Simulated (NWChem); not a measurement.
System meant: AlH3O2F2; SMILES of its parts O.[F][Al]([F])[OH]

Here is an NWChem input.

```
start job
memory heap 200 mb stack 900 mb global 1100 mb
geometry units angstroms noautoz
  Al     0.022278    -0.257193     0.145806
  F      0.993963     1.073137     0.464290
  F     -1.508069    -0.232263     0.825960
  O      0.718056    -1.777191    -0.133795
  H      1.657376    -1.953958    -0.171270
  O     -0.644253     0.520518    -1.537007
  H     -1.600820     0.627097    -1.416812
  H     -0.266396     1.411855    -1.589900
end
basis spherical
  * library def2-svp
end
dft
  xc b3lyp
  iterations 4
  mulliken
end
task dft energy
```

End of the output:

```
    Atom       Charge   Shell Charges
 -----------   ------   -------------------------------------------------------
    1 Al  13    12.65   2.00  1.92  0.43  0.15  5.81  0.94  0.57  0.84
    2 F    9     9.26   1.98  1.01  0.77  3.23  2.27  0.00
    3 F    9     9.26   1.98  1.01  0.77  3.23  2.27  0.00
    4 O    8     8.24   1.97  0.86  0.59  2.74  2.07  0.01
    5 H    1     0.92   0.56  0.17  0.19
    6 O    8     7.92   1.97  0.84  0.54  2.71  1.85  0.02
    7 H    1     0.87   0.54  0.16  0.17
    8 H    1     0.87   0.54  0.16  0.17

 center of mass
 --------------
 x =  -0.00977408 y =  -0.00951622 z =   0.08641602

 moments of inertia (a.u.)
 ------------------
         528.026300135336           0.000000000000          -0.000000000001
           0.000000000000         489.043686573983          -0.000000000000
          -0.000000000001          -0.000000000000         600.595458352653

     Multipole analysis of the density
     ---------------------------------

     L   x y z        total         alpha         beta         nuclear
     -   - - -        -----         -----         ----         -------
     0   0 0 0     -0.000000    -25.000000    -25.000000     50.000000

     1   1 0 0      0.503091      0.251545      0.251545      0.000000
     1   0 1 0      1.032251      0.516125      0.516125      0.000000
     1   0 0 1     -1.090464     -0.545232     -0.545232      0.000000

     2   2 0 0    -27.188230    -81.543308    -81.543308    135.898387
     2   1 1 0     -2.342514     -0.240452     -0.240452     -1.861611
     2   1 0 1     -0.693329     -0.014250     -0.014250     -0.664830
     2   0 2 0    -17.987348    -98.933438    -98.933438    179.879529
     2   0 1 1     -4.069526      0.452744      0.452744     -4.975014
     2   0 0 2    -25.193497    -66.021004    -66.021004    106.848512

 ------------------------------------------------------------------------
 dft energy failed                                                                                  0
 ------------------------------------------------------------------------
 ------------------------------------------------------------------------
  current input line :
    21: task dft energy
 ------------------------------------------------------------------------
 ------------------------------------------------------------------------
 This type of error is most commonly associated with calculations not reaching convergence criteria
 ------------------------------------------------------------------------
 For more information see the NWChem manual at https://nwchemgit.github.io

0:dft energy failed:Received an Error in Communication
```

Q: What is wrong, and how is it mended?

A: The run did not converge; its last values are not results. Cause: the SCF was allowed too few iterations. This input runs:
```
start job
memory heap 200 mb stack 900 mb global 1100 mb
geometry units angstroms noautoz
  Al     0.022278    -0.257193     0.145806
  F      0.993963     1.073137     0.464290
  F     -1.508069    -0.232263     0.825960
  O      0.718056    -1.777191    -0.133795
  H      1.657376    -1.953958    -0.171270
  O     -0.644253     0.520518    -1.537007
  H     -1.600820     0.627097    -1.416812
  H     -0.266396     1.411855    -1.589900
end
basis spherical
  Al library def2-svp
  F library def2-svp
  O library def2-svp
  H library def2-svp
end
dft
  xc b3lyp
  iterations 150
  mulliken
end
task dft energy
```
It converges to -594.27666 Ha (B3LYP/def2-SVP).
